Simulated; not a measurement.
Po10+, configuration [Xe] 4f14 5d6. Method: non-relativistic Kohn-Sham, PBE, spin-polarised, spherical densities, point nucleus; open shells are filled with parallel spins first (spin-orbit coupling, left out, can overturn this in heavy ions); relativity is left out, which matters for an element this heavy; computed with a radial shooting solver on a logarithmic mesh with Libxc functionals.

Unscreened Slater integrals over Kohn-Sham orbitals (eV). They are taken over the spin-up orbitals. Empty in this configuration: 6s.

integral,value
"F0(5d,5d)",23.478
"F2(5d,5d)",12.624
"F4(5d,5d)",8.6326
"F0(5d,5p)",24.801
"F2(5d,5p)",13.241
"G1(5d,5p)",16.699
"G3(5d,5p)",10.584
"F0(5d,5s)",25.301
"G2(5d,5s)",12.790
"F0(5d,6s)",16.738
"G2(5d,6s)",2.3319
"F0(5p,5p)",26.444
"F2(5p,5p)",14.411
"F0(5p,5s)",27.081
"G1(5p,5s)",18.894
"F0(5p,6s)",17.131
"G1(5p,6s)",1.5430
"F0(5s,5s)",27.780
"F0(5s,6s)",17.279
"G0(5s,6s)",1.0642
"F0(6s,6s)",14.289

Derived for the open shells (J is the average intra-shell exchange parameter used in DFT+U). 5d: Racah B = F2/49 - 5 F4/441 = 0.1598 eV, C = 35 F4/441 = 0.6851 eV, C/B = 4.29, F4/F2 = 0.684, J = (F2 + F4)/14 = 1.518 eV.

Time and hardware: the run behind this took 0.29 s on one thread (processor not recorded).
